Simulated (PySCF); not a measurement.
Method used: delta-SCF UKS SCAN, pcX-2 on the ionised atom, pcseg-1 elsewhere, spin-free X2C in PySCF 2.14.0. Geometries: GFN2-xTB; isolated species, one conformer each. Values against the vacuum level. The 2p values add to the ΔSCF energy of one spin-free hole a correction within the shell (spin–orbit coupling, ligand field).

Problem. Rank by computed C 1s binding energy, lowest first.
A. C3 in `[CH2:1]=[C:2]([CH3:3])[SiH3:4]`
B. C1 in `[CH:1]#[C:2][C@H:3]1[NH:4][CH2:5][SiH2:6]1`
C. C2 in `[CH2:1]=[C:2]([C:3]#[N:4])[CH2:5][SiH3:6]`
D. C3 in `[SiH2-:1][CH:2]1[CH2:3][CH2:4]1`
E. C5 in `[CH2:1]=[N:2][SiH2:3][C:4]#[C:5][CH3:6]`

Solution. D (285.78 eV), B (289.63 eV), E (290.25 eV), A (290.70 eV), C (292.06 eV).

The highest is bonded to C (double bond) and 2 C, the lowest to 2 C and 2 H in a species of charge -1; the range is 6.28 eV.

Problem. Order these sites by rising Si 1s binding energy.
A. Silicon in `N#C[SiH2]C1CC1`
B. Silicon in `CC(=C)[SiH3]`
C. Silicon in `C=C(C#N)C[SiH3]`
D. Silicon in `[SiH2-]C1CC1`

Solution. D (1838.70 eV), B (1846.25 eV), C (1846.66 eV), A (1847.44 eV).

From the lowest up, the atoms are bonded to: C and 2 H in a species of charge -1 (1838.70); C and 3 H (1846.25); C and 3 H (1846.66); 2 C and 2 H (1847.44).

Problem. Order these sites by rising Si 2p3/2 binding energy.
A. Silicon in `N#C[SiH2]C1CC1`
B. Silicon in `C=C(C)[SiH3]`
C. Silicon in `C=C(C#N)C[SiH3]`
D. Silicon in `[SiH2-]C1CC1`

Solution. D (99.00 eV), B (106.55 eV), C (106.95 eV), A (107.63 eV).

From the lowest up, the atoms are bonded to: C and 2 H in a species of charge -1 (99.00); C and 3 H (106.55); C and 3 H (106.95); 2 C and 2 H (107.63).

The basis sets have no added diffuse functions, a weakness for anions.

Time and hardware: 6 timed runs behind this (inputs of 11 to 13 atoms) needed 19 to 73 s of wall time each (median 51 s), on one thread of various Arm Neoverse and Intel Xeon processors (where recorded). Some hosts were shared, so the times are rough.
